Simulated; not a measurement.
Reactions of `C=C(F)[SiH2]Cl`.

Computed with an electronic-structure code on PBE0-D4/def2-TZVP structures; ΔE is electronic, products minus reactants. CCSD(T)/CBS is the MP2 limit (def2-TZVPP, def2-QZVPP) plus CCSD(T) − MP2 in def2-TZVPP, frozen cores. This one scheme is used for every species. DFT in def2-TZVPP. Elements past krypton have def2 core potentials. For In, Se outer-core shells are correlated without core-valence functions, which leaves a few kJ/mol of doubt a bond. Scalar relativity is left out up to krypton. Each species was taken in one conformer, which may not be the lowest. Close contacts that the SMILES don't draw, and that count in the energies: Al···F 2.08 Å in `C=C(F)[SiH2][O][AlH2]`.

```csv
reaction,B2PLYP (kcal/mol),PBE-D4 (kcal/mol),CCSD(T)/CBS(def2) (kcal/mol)
`C=C(F)[SiH2]Cl` + `C=C[SiH](N)Cl` → `C=C[SiH](Cl)N[SiH2]Cl` + `C=CF`,-16.5,-15.0,-17.1
`C=C(F)[SiH2]Cl` + `C=C[CH2][InH2]` → `C=C(F)[SiH3]` + `C=C[CH2][InH][Cl]`,-10.9,-8.9,-9.5
`C=C(F)[SiH2]Cl` + `CO[SiH](F)OC` → `CO[SiH](F)O[SiH2]Cl` + `C=C(C)F`,-48.3,-45.1,-49.0
`C=C(F)[SiH2]Cl` + `[SiH3]B[SiH3]` → `[SiH3][SiH2]Cl` + `C=C(F)B[SiH3]`,-12.3,-13.3,-11.5
`C=C(F)[SiH2]Cl` + `OC(F)CF` → `C=C(F)[SiH2]O` + `FCC(F)Cl`,4.6,5.8,4.6
`C=C(F)[SiH2]Cl` + `CC(F)(F)[SeH]` → `C=C(F)[SiH2][SeH]` + `CC(F)(F)Cl`,8.0,6.2,7.7
`C=C(F)[SiH2]Cl` + H₂ → `C=CF` + `[SiH3]Cl`,-6.9,-4.2,-5.3
`C=C(F)[SiH2]Cl` + `CC(C)(C)[O][AlH2]` → `C=C(F)[SiH2][O][AlH2]` + `CC(C)(C)Cl`,-14.8,-12.0,-16.3
`C=C(F)[SiH2]Cl` + `BN([SiH3])C=C` → `BN([SiH3])[SiH2]Cl` + `C=CC(=C)F`,-24.3,-21.7,-24.6
`C=C(F)[SiH2]Cl` + `C[SiH2]O` → `C[SiH2]O[SiH2]Cl` + `C=CF`,-31.2,-27.4,-31.0
```

Largest T1 diagnostic: 0.014, for `[SiH3]B[SiH3]`.

Wall-clock times of runs on species here (2 to 17 atoms): PBE-D4/def2-TZVPP single point (29 runs), 0.1 to 8 s each on 2 to 4 threads, plus one NVIDIA H100 GPU for 5 of the runs; PBE0-D4/def2-TZVP vibrational analysis (21 runs), 0.15 s to 5.6 min each on 2 to 4 threads, plus one NVIDIA H100 GPU for one of the runs. They ran on various AMD EPYC, Arm Neoverse and Intel Xeon processors (where recorded). Some hosts and some GPUs were shared, and the program was a development build.
